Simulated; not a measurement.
Species: the lutetium ion Lu+. Configuration: [Xe] 4f(5/2: 5, 7/2: 8) 5d(3/2: 1, 5/2: 0) 6s2 (not the ground configuration).

Method: Dirac Kohn-Sham, BLYP, spin-unpolarised, spherical densities, finite nucleus; Fermi nuclear charge, rms radius 5.37 fm; computed with a radial shooting solver on a logarithmic mesh with Libxc functionals.

Energy parts (Ry):
total: -29158.9152
kinetic: 32494.9903
electron-nucleus: -72420.1524
Hartree: 11370.8334
exchange-correlation: -604.5865

Orbitals (lengths in bohr, moments of r in powers of bohr; <r^-3> diverges for s and p1/2; r(90%) holds 90 % of the orbital's charge):
| orbital | occ. | eigenvalue (Ry) | <r^-3> | r(90%) | <r^4> | <r^2> |
|---|---|---|---|---|---|---|
| 1s1/2 | 2 | -4642.676 | - | 0.0351 | 7.075e-07 | 0.0005122 |
| 2s1/2 | 2 | -790.9045 | - | 0.127 | 0.0001076 | 0.007862 |
| 2p1/2 | 2 | -755.0999 | - | 0.112 | 0.00006532 | 0.005641 |
| 2p3/2 | 4 | -672.9457 | 14150 | 0.122 | 0.00009202 | 0.006850 |
| 3s1/2 | 2 | -180.2544 | - | 0.312 | 0.004027 | 0.05160 |
| 3p1/2 | 2 | -164.3832 | - | 0.304 | 0.003581 | 0.04753 |
| 3p3/2 | 4 | -146.8640 | 3144 | 0.324 | 0.004619 | 0.05424 |
| 3d3/2 | 4 | -119.8628 | 539.7 | 0.296 | 0.003188 | 0.04237 |
| 3d5/2 | 6 | -116.0381 | 465.5 | 0.302 | 0.003447 | 0.04421 |
| 4s1/2 | 2 | -36.89181 | - | 0.686 | 0.09655 | 0.2576 |
| 4p1/2 | 2 | -30.42242 | - | 0.705 | 0.1069 | 0.2672 |
| 4p3/2 | 4 | -26.41871 | 718.6 | 0.752 | 0.1384 | 0.3040 |
| 4d3/2 | 4 | -15.76516 | 106.8 | 0.810 | 0.1852 | 0.3374 |
| 4d5/2 | 6 | -15.03173 | 90.35 | 0.827 | 0.2013 | 0.3516 |
| 4f5/2 | 5 | -1.95368 | 14.99 | 1.16 | 0.9593 | 0.6018 |
| 4f7/2 | 8 | -1.83579 | 14.29 | 1.18 | 1.051 | 0.6253 |
| 5s1/2 | 2 | -5.43623 | - | 1.66 | 3.321 | 1.496 |
| 5p1/2 | 2 | -3.59870 | - | 1.88 | 5.407 | 1.867 |
| 5p3/2 | 4 | -3.05433 | 95.78 | 2.04 | 7.461 | 2.187 |
| 5d3/2 | 1 | -0.80304 | 6.028 | 3.39 | 57.47 | 5.498 |
| 5d5/2 | 0 | -0.76318 | 4.926 | 3.51 | 65.51 | 5.868 |
| 6s1/2 | 2 | -0.85116 | - | 4.59 | 189.6 | 11.21 |

The highest occupied level is 5d3/2 at -10.926 eV. The density falls to 0.001 e/bohr^3 at r = 4.61 bohr.

The calculation behind this needed 0.24 s of wall time on one thread (processor not recorded).
